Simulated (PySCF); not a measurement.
Cartesian coordinates in Å; atom numbers follow the order of the lines, from 1:
```xyz
11

In   -0.1408   -0.4367   -1.6682
N    -0.2427   -0.4555    0.6155
C     0.3637    0.7387    1.2157
H     0.2100   -1.3096    0.9459
H    -1.2289   -0.5381    0.8698
H     0.3007    0.7331    2.3142
H     1.4173    0.7900    0.9092
H    -0.1489    1.6273    0.8228
Cl    2.1967   -0.3476   -1.9035
Cl   -1.3339    1.5527   -2.0286
Cl   -1.2952   -2.4397   -2.0619
```

Geometry: PBE0-D3(BJ)/def2-SVP; GIAO shifts from PySCF 2.14.0 with density-fitted response routines, gas phase, scalar relativity only through the core potential, averaged over equivalent atoms.

At wB97X-D/pcSseg-1 (def2-TZVP on In) (181 basis functions, 30 s wall time on 1 thread of an Arm Neoverse V1, shared host):
| atoms | δ (ppm) |
| --- | --- |
| N2 | 41.9 |
| C3 | 28.6 |
| H6/H7/H8 | 2.78 |
| H4/H5 | 1.61 |
| Cl9/Cl10/Cl11 | -56.7 |

References, each an isolated molecule treated in the same way: NH3 for 15N (σ = 263.98 ppm); 13C (σ = 184.54 ppm) and 1H (σ = 31.38 ppm) vs TMS; HCl for 35Cl (σ = 939.37 ppm).

Q: Estimate the result of repeating the calculation with PBE0/pcSseg-1 (def2-TZVP on In).

A: 
```tsv
atoms	δ at PBE0/pcSseg-1 (def2-TZVP on In)	change
N2	45.6	+3.7
C3	28.0	-0.6
H6/H7/H8	2.78	+0.00
H4/H5	1.61	+0.00
Cl9/Cl10/Cl11	-36.9	+19.8
```

Scale: NH3 for 15N (σref 265.67); TMS for 13C (σref 184.41), 1H (σref 31.27); 35Cl (σref 943.27) against HCl (reference shieldings calculated alike).

The largest change is at Cl9/Cl10/Cl11 (chlorine bonded to In). Cost: 181 basis functions, 29 s wall time on 1 thread of an Arm Neoverse V1, shared host.

In is described by an effective core potential, so it has no shielding of its own here; spin–orbit effects on the atoms bonded to it, which can be large, are absent, and the values of these neighbours are rough. The averaged Cl atoms aren't alike in the static structure (σ from 986 to 1002 ppm); the average presumes fast exchange among these sites. Experimental scales use liquid or dissolved standards, which lie at an offset from isolated NH3 (liquid NH3: subtract about 20 ppm).
